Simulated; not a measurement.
## What each rung costs, and what it gives

Saddle point of CH$_{6}$F$_{2}$OSi, closed shell (CH₄F₂OSi ([CH3][O][SiH]([F])[F]) + H₂ → SiH₂F₂ ([F][SiH2][F]) + CH₄O ([CH3][OH]); bonds formed: Si1–H8, O2–H7; bonds broken: Si1–O2, H7–H8), PBE0-D4/def2-TZVP structure:

```
11
angstrom
Si 0.2630 0.2935 1.2618
O 0.4181 -0.0377 -0.4850
C -0.5654 -0.0823 -1.5234
F -0.9159 1.3744 0.9965
F -0.5866 -0.7926 2.0644
H 1.1831 1.1605 2.0198
H 1.1129 -0.7937 -0.0456
H 1.5064 -0.8685 1.0356
H -0.0543 -0.0024 -2.4816
H -1.1277 -1.0151 -1.4665
H -1.2336 0.7639 -1.3762
```

Barriers are electronic and count from the start structure reached by relaxing down the imaginary mode.

Computed with an electronic-structure code (basis: as named in each row); correlated methods freeze the cores. B3LYP uses VWN-RPA correlation. Extrapolation: Hartree–Fock as exp(−7.88 √X), correlation as X^−2.97.

Times are rough, for one single point on 8 threads of a shared host (Arm Neoverse V1).

The estimate by CCSD(T) at an estimated basis limit (MP2 extrapolated from triple and quadruple zeta, plus CCSD(T) − MP2 in triple zeta) is 2.316 eV.

```tsv
method	basis	time (s)	barrier (eV)	method less estimate
HF	STO-3G	under 1	3.205	0.889
PBE-D4	STO-3G	under 1	1.848	-0.468
SPW92	def2-SVP	under 1	1.328	-0.987
B3LYP-D4	6-31G	under 1	1.932	-0.383
PBE-D4	def2-SVP	under 1	1.736	-0.580
PBE0-D4	def2-SVP	under 1	1.867	-0.449
SPW92	def2-TZVPP	under 1	1.527	-0.789
PBE-D4	def2-TZVPP	1	1.952	-0.363
BLYP-D4	def2-TZVPP	1	2.215	-0.100
B3LYP-D4	def2-TZVPP	1	2.279	-0.037
BHLYP-D4	def2-TZVPP	2	2.426	0.110
PBE0-D4	def2-TZVPP	2	2.080	-0.236
CAM-B3LYP-D4	def2-TZVPP	2	2.257	-0.058
wB97M-V	def2-SVP	2	1.942	-0.373
r2SCAN-D4	def2-TZVPP	2	2.095	-0.220
r2SCAN0-D4	def2-TZVPP	3	2.176	-0.140
B2PLYP	def2-TZVPP	3	2.328	0.012
PBE-QIDH	def2-TZVPP	3	2.219	-0.096
RPA on PBE	def2-TZVPP	3	2.333	0.018
CCSD(T)	def2-SVP	4	2.208	-0.108
wB97X-V	def2-TZVPP	4	2.241	-0.074
wB97M-V	def2-TZVPP	5	2.215	-0.101
B97M-V	def2-TZVPP	5	2.172	-0.144
MP2	def2-QZVPP	12	2.328	0.013
CCSD(T)	def2-TZVPP	110	2.326	0.011
```

All methods are single points on the PBE0-D4 structures.

T1 diagnostic: at most 0.012.

Labels in which every atom is bracketed show which atoms are joined, not bond orders.
